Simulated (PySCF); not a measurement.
Someone meant to run PySCF with HF/def2-SV(P) on FSr (SMILES [F][Sr+]), charge +1, singlet, geometry from GFN2-xTB (such geometries of metal compounds can be far from the true shape) (core potentials on Sr).

Here is a job for PySCF.
```python
from pyscf import gto, scf

mol = gto.Mole()
mol.atom = '''
    Sr   -0.000000   -0.000000   -0.412927
    F     0.000000    0.000000    1.743470
'''
mol.basis = 'def2-sv(p)'
mol.ecp = {'Sr': 'def2-sv(p)'}
mol.charge = 2
mol.spin = 0
mol.verbose = 4
mol.build()

mf = scf.RHF(mol)
mf.kernel()
mf.analyze()
```

It wrote (shortened):

```
Traceback (most recent call last):
  File "input.py", line 13, in <module>
  File "site-packages/pyscf/gto/mole.py", line 2604, in build
  File "site-packages/pyscf/gto/mole.py", line 2392, in nelec
RuntimeError: Electron number 17 and spin 0 are not consistent
Note mol.spin = 2S = Nalpha - Nbeta, not 2S+1
```

### Question
Why isn't this the intended calculation, and what should change?

### Answer
The charge was typed as 2. The program stops before any SCF cycle: `RuntimeError: Electron number 17 and spin 0 are not consistent`. Mend: charge=1.
```diff
 mol.ecp = {'Sr': 'def2-sv(p)'}
-mol.charge = 2
+mol.charge = 1
 mol.spin = 0
```
The mended run converges to -129.57663 Eh.
